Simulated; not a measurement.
A set of 12 reactions (redistribution), with CCSD(T)/CBS values in kJ/mol:

```csv
reaction,ΔE
`CO[SiH2]BO` + `OB(O)F` → `CO[SiH2]B(O)F` + `OBO`,-12.9
`[CH3][Zn][Br]` + `F[Si]Cl` → `[F][Zn][Br]` + `C[Si]Cl`,106.6
`NB(N)S` + `[F][AlH2]` → `NB(N)F` + `[AlH2][SH]`,-11.2
`BC([SiH3])OC` + `N[SiH]([SiH3])O[SiH3]` → `B[SiH]([SiH3])O[SiH3]` + `COC(N)[SiH3]`,155.2
`O=C[SiH](O)S` + `O[SiH2]C[SiH](O)Cl` → `O[SiH2][SiH](O)S` + `O=CC[SiH](O)Cl`,36.0
`[CH3][Zn][Br]` + `CCBCN` → `[NH2][Zn][Br]` + `CCBCC`,-55.8
`O[Si]([SiH3])(S)Cl` + `[CH3][In]([SH])[SH]` → `C[Si](O)([SiH3])S` + `[SH][In]([SH])[Cl]`,-26.2
`BB(Cl)OC` + `O[SiH](F)[SiH3]` → `COB(F)Cl` + `B[SiH](O)[SiH3]`,16.5
`C[N](C)[Mg][F]` + `SC[SiH2]S` → `C[N](C)[Mg][SH]` + `FC[SiH2]S`,107.0
`[SiH3][CH2][GeH2][Cl]` + `O[SiH](S)[GeH3]` → `O[SiH]([SiH3])[GeH3]` + `S[CH2][GeH2][Cl]`,126.5
`BB(Cl)OC` + `[CH3][GeH]([CH3])[SiH3]` → `COB([SiH3])Cl` + `[BH2][GeH]([CH3])[CH3]`,24.3
`O[SiH2][SiH]1CO1` + `C[SiH2]S[SiH3]` → `[SiH3]S[SiH]1CO1` + `C[SiH2][SiH2]O`,2.7
```

Isolated molecules relaxed with PBE0-D4/def2-TZVP; ΔE leaves out vibrations. CCSD(T)/CBS is the MP2 limit (def2-TZVPP, def2-QZVPP) plus CCSD(T) − MP2 in def2-TZVPP, frozen cores. This one scheme is used for every species. DFT in def2-TZVPP. B3LYP here is the variant with VWN-RPA as its local correlation; programs differ in this. def2 core potentials past Kr. For Br, Ge, In, Mg outer-core shells are correlated without core-valence functions, which leaves a few kJ/mol of doubt a bond. Scalar relativity is left out up to krypton. Each species was taken in one conformer, which may not be the lowest.

(1) Give the mean, mean absolute and largest difference (level minus CCSD(T)/CBS, kJ/mol) for: PBE-D4, r2SCAN-D4, PBE0-D4, B3LYP-D4, PBE, r2SCAN, B3LYP, HF/def2-TZVPP, SCS-MP2/def2-TZVPP, CCSD(T)/def2-TZVPP, HF/def2-QZVPP, MP2/def2-QZVPP, HF/CBS(def2), MP2/CBS(def2). (Estimate.)

The largest T1 diagnostic in the set is 0.014, for `O[SiH2][SiH]1CO1` (customary mark 0.02).

CCSD(T)/CBS is a level of theory with its own doubt, and the functionals carry their triple-zeta basis error, so these figures describe this set and don't rank the functionals.

Results:

(1) Computed: 
| level | mean | mean absolute | largest |
| --- | --- | --- | --- |
| PBE-D4 | -2.7 | 7.6 | -14.8 |
| r2SCAN-D4 | -0.7 | 5.4 | -10.0 |
| PBE0-D4 | -2.7 | 6.5 | -12.5 |
| B3LYP-D4 | -0.7 | 4.9 | 10.0 |
| PBE | -3.8 | 8.6 | -18.1 |
| r2SCAN | -0.9 | 5.5 | -10.9 |
| B3LYP | -2.4 | 6.8 | -16.1 |
| HF/def2-TZVPP | -7.5 | 10.1 | -29.6 |
| SCS-MP2/def2-TZVPP | 1.6 | 2.0 | 9.2 |
| CCSD(T)/def2-TZVPP | -0.7 | 2.6 | 7.6 |
| HF/def2-QZVPP | -7.2 | 10.3 | -25.5 |
| MP2/def2-QZVPP | 4.7 | 5.4 | 13.5 |
| HF/CBS(def2) | -7.2 | 10.3 | -24.9 |
| MP2/CBS(def2) | 4.9 | 5.6 | 14.8 |

Wall-clock times of runs on species here (3 to 16 atoms): PBE-D4/def2-TZVPP single point (46 runs), 0.4 to 16 s each on 2 to 4 threads, plus one NVIDIA H100 GPU for 3 of the runs; r2SCAN-D4/def2-TZVPP single point (46 runs), 0.75 to 18 s each on 2 to 4 threads, plus one NVIDIA H100 GPU for 3 of the runs; MP2/def2-QZVPP single point (38 runs), 4 s to 1.7 min each on 2 to 4 threads, plus one NVIDIA H100 GPU for 3 of the runs; CCSD(T)/def2-TZVPP single point (43 runs), 0.6 s to 20 min each on 2 to 4 threads, plus one NVIDIA H100 GPU for 4 of the runs. They ran on various AMD EPYC, Arm Neoverse and Intel Xeon processors (where recorded). Some hosts and some GPUs were shared, and the program was a development build.
